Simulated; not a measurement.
Question: These are the eigenvalues of the occupied orbitals of an atom or ion with whole-number occupations (eV). All-electron calculation, Dirac Kohn-Sham, AM05, spin-unpolarised, spherical densities, point nucleus. Program: a radial shooting solver on a logarithmic mesh with Libxc functionals.

orbital  eigenvalue
1s1/2     -161804.0
2s1/2     -31959.48
2p1/2     -30916.62
2p3/2     -23332.09
3s1/2     -8464.751
3p1/2     -7997.593
3p3/2     -6190.227
3d3/2     -5503.670
3d5/2     -5171.981
4s1/2     -2389.995
4p1/2     -2173.223
4p3/2     -1671.609
4d3/2     -1344.734
4d5/2     -1258.871
4f5/2     -827.9882
4f7/2     -803.4560
5s1/2     -646.2918
5p1/2     -554.5086
5p3/2     -417.9209
5d3/2     -287.3229
5d5/2     -267.3832
6s1/2     -174.8400
6p1/2     -144.3695
5f5/2     -118.4026
6p3/2     -117.4658
5f7/2     -114.7997

Which element is it, and in what charge state? The configuration may be excited. Open shells, if any, are shared by 2j + 1.

Answer: Z = 105, dubnium, charge +7: Db7+ in [Xe] 4f14 5d10 5f13 6s1 6p6. The list shows which subshells hold electrons but not how many an open one holds; the 1s level, -5946.2 hartree, gives Z - s = 109.1 by -(Z - s)^2/2, which with screening and relativity narrows Z to a few neighbours, and the depths of the outer levels then fix element, charge and occupations together.

Time and hardware: the calculation behind this took 0.3 s (wall time) on one thread (processor not recorded).
